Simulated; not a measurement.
Reaction (isomerisation): `CB(O)[SiH3]` → `COB[SiH3]`

Gas-phase electronic energies from the program, PBE0-D4/def2-TZVP geometries. CBS: MP2 limit from def2 TZ/QZ plus the TZ coupled-cluster correction, frozen cores. Functionals use def2-TZVPP. HSE06 is defined as in plane-wave codes. Each species was taken in one conformer, which may not be the lowest.

```json
{"level": "HSE06-D4", "ΔE (kcal/mol)": "24.3"}
{"level": "BHLYP-D4", "ΔE (kcal/mol)": "22.3"}
{"level": "HSE06", "ΔE (kcal/mol)": "24.0"}
{"level": "MP2/def2-SVP", "ΔE (kcal/mol)": "23.4"}
```

**Question.** What does CCSD(T)/CBS give? (Best estimate.)

**Answer.** The program gave: +23.6 kcal/mol. The listed levels differ from it by 0.7, -1.3, 0.4, -0.2 kcal/mol.

**Question.** What do rigid-rotor, harmonic-oscillator terms from PBE0-D4/def2-TZVP frequencies (298.15 K, 1 bar) make of the CCSD(T)/CBS value? (An estimate is asked.)

**Answer.** The calculation gave: ΔZPE = -0.2 kcal/mol, ΔH = +23.4 kcal/mol, ΔS = -5 J/(mol·K), ΔG = +23.7 kcal/mol.

Largest T1 diagnostic among the species: 0.014.

At CCSD(T), def2-SVP lies −2.1 kcal/mol from the extrapolated value and def2-TZVPP −0.6 kcal/mol. In def2-TZVPP, CCSD(T) changes the Hartree–Fock value by +2.9 kcal/mol (the triples alone add +0.2 kcal/mol) and MP2 changes it by +4.4 kcal/mol.

CCSD(T)/CBS has its own doubt, a few kJ/mol and more with outer-core shells, so smaller differences from it don't rank the levels.

Wall-clock times of runs on species here (11 atoms): PBE0-D4/def2-TZVPP single point (2 runs), 2.6 to 3.8 s each; CCSD(T)/def2-SVP single point (2 runs), 3.3 to 5.5 s each; PBE0-D4/def2-TZVP relaxation (2 runs), 17 to 63 s each; CCSD(T)/def2-TZVPP single point (2 runs), 3.2 to 4.9 min each. They ran on 2 threads of Intel Xeon Platinum 8259CL or Intel Xeon Platinum 8488C. The hosts were shared, and the program was a development build.
